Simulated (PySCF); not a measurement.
## Telling isomers of C$_{7}$H$_{4}$FNO apart by NMR

Theoretical values (PySCF 2.14): GIAO PBE0/pcSseg-1 shieldings, GFN2-xTB structure. Gas phase, relativity neglected, fast rotation and ring inversion assumed for equivalent nuclei, one computed conformer.

Referencing at the same level of theory: ¹H and ¹³C vs TMS. Splittings of carbon signals by F and P are missing where no couplings were computed. Where no couplings were computed, multiplicities follow the n + 1 count of equivalent neighbours, and m marks all less simple cases (inequivalent or close neighbours, rings, F or P nearby). Shifts are as computed. Against solution values, carbons near 30 ppm lie about +3 ppm off and those near 130 ppm about +5 ppm (rms about the fit 2.1 ppm; single classes can miss by 10 ppm). Of 1328 compounds with measured shifts, 309 miss one by over three times the rms of a fit or turn the order of signals round; such compounds aren't used in these exercises. Signals without a measured value on file couldn't be tested in this way; 1H shifts scatter by 0.2 ppm about their fit, and single ones miss by 0.5 ppm.

(1) Tabulate the signals of `O=C=Nc1ccc(F)cc1`, `O=C=Nc1cccc(F)c1`, `Fc1cc2ccncc2o1`, `N#CC1=C[C@@H]2O[C@H]1C=C2F` and their relative energies.

(2) What is the quickest way to tell O=C=Nc1ccc(F)cc1 from O=C=Nc1cccc(F)c1?

(3) What is the quickest way to tell O=C=Nc1ccc(F)cc1 from Fc1cc2ccncc2o1?

(4) What is the quickest way to tell O=C=Nc1ccc(F)cc1 from N#CC1=C[C@@H]2O[C@H]1C=C2F?

Answers

(1) 
```tsv
SMILES	carbon types	δC	δH	E rel. (kcal/mol)
O=C=Nc1ccc(F)cc1	3×C 4×CH	169.7, 133.7, 133.0, 127.0, 122.8	7.36 (m, 2H), 7.33 (m, 2H)	0.4
O=C=Nc1cccc(F)c1	3×C 4×CH	173.9, 140.0, 136.5, 127.9, 126.9, 118.1, 117.8	7.59 (m, 1H), 7.14 (m, 1H), 7.11 (m, 1H), 7.09 (d, 1H)	0.0
Fc1cc2ccncc2o1	3×C 4×CH	172.7, 150.8, 149.2, 141.1, 137.7, 119.6, 85.9	9.04 (s, 1H), 8.86 (d, 1H), 7.69 (d, 1H), 6.17 (m, 1H)	16.5
N#CC1=C[C@@H]2O[C@H]1C=C2F	3×C 4×CH	197.5, 168.5, 145.1, 121.8, 119.1, 89.4, 85.6	8.12 (m, 1H), 6.31 (m, 1H), 5.32 (m, 1H), 5.06 (m, 1H)	78.2
```

Energies are electronic energies at PBE0/pcSseg-1 on these geometries, without zero-point or thermal terms, each for the one conformer computed, which needn't be the lowest.

(2) Count the carbon signals: 5 against 7. The first has an aromatic carbon bearing nitrogen (C) at 133.7 ppm, the second an aromatic carbon bearing nitrogen (C) at 140.0 ppm. Their most deshielded carbons lie at 169.7 and 173.9 ppm.

(3) Count the carbon signals: 5 against 7. The first has a central carbon of a heterocumulene (C) at 127.0 ppm, the second an aromatic CH at 85.9 ppm. Their most deshielded carbons lie at 169.7 and 172.7 ppm. In the proton spectra the most deshielded non-exchanging signals are 7.36 (m, 2H) and 9.04 (s, 1H).

(4) Count the carbon signals: 5 against 7. The first has an aromatic carbon bearing fluorine (C) at 169.7 ppm, the second an allylic sp3 CH bonded to O at 85.6 ppm. Their most deshielded carbons lie at 169.7 and 197.5 ppm. In the proton spectra the most deshielded non-exchanging signals are 7.36 (m, 2H) and 8.12 (m, 1H).

Time and hardware: 4 timed runs behind this (PBE0/pcSseg-1 NMR shielding; inputs of 14 atoms) took 31 to 46 s of wall time each, on one thread of Arm Neoverse N1 or Arm Neoverse V1 (where recorded). Some hosts were shared with other jobs.
